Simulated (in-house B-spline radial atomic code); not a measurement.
**RPA and G0W0 on LDA VWN5: the moscovium ion Mc⁴⁺**

Configuration [Rn] 5f14 6d10 7s1, highest spin, mean-field start LDA VWN5. Computed with an all-electron radial atomic-structure program (B-spline basis): all electrons, scalar-relativistic (spin-free one-electron X2C), finite nucleus, each spin shell either full or empty, empty states to l = 9 with an (l + 1/2)⁻⁴ tail; G0W0 by contour deformation at full frequency.

The configuration is carried over from the isoelectronic series.

Without the two-electron picture change, the correlation of inner shells comes somewhat too large for so heavy an element.

RPA overbinds a lone outer s electron by self-correlation, and G0W0 tends to as well.

Command:
```bash
python run_gw.py task.json out
```
Settings (radii: box in bohr, nucleus in fm):
```
Z                        115
electrons                111
configuration            [Rn] 5f14 6d10 7s1
hamiltonian              x2c
method                   lda,vwn
lmax                     9
rms_radius               6.10357
spin_polarised           True
box_radius               11.96
intervals                66
```

Cost of the run: 26 s on 1 thread of Arm Neoverse N1, with other jobs on the host.

Energies (hartree):

```
                                     term         value
                         mean-field total  -50535.57080
Hartree-Fock functional on these orbitals  -50546.80561
                      direct second order       -12.538
                    second-order exchange        2.9988
                         SOSEX correction        2.8477
```

**Question.** What is the RPA correlation energy, and what remains with SOSEX?

**Answer.** RPA gives -11.094 hartree (-2.72 eV per electron); RPA + SOSEX gives -8.2463, and the second-order doubles -9.5394 hartree (no singles). RPA lacks exchange-type terms and so overcorrelates at short range.

Quasi-particle levels (eV):

```csv
level,occupied,mean field,Σx - vxc,Σc,QP weight,G0W0
7s up,yes,-54.77,-4.04,?,?,?
7s down,no,-54.03,8.03,-2.92,0.950,-48.92
```

G0W0 = mean field + (Σx - vxc) + Σc, with Σc (partial-wave tail included) taken at the quasi-particle energy. Only the outer levels were computed. Levels of low weight are left out.

**Question.** Where does G0W0 put 7s up?

**Answer.** At -60.31 eV, with Σc = -1.49 eV and a quasi-particle weight of 0.903.
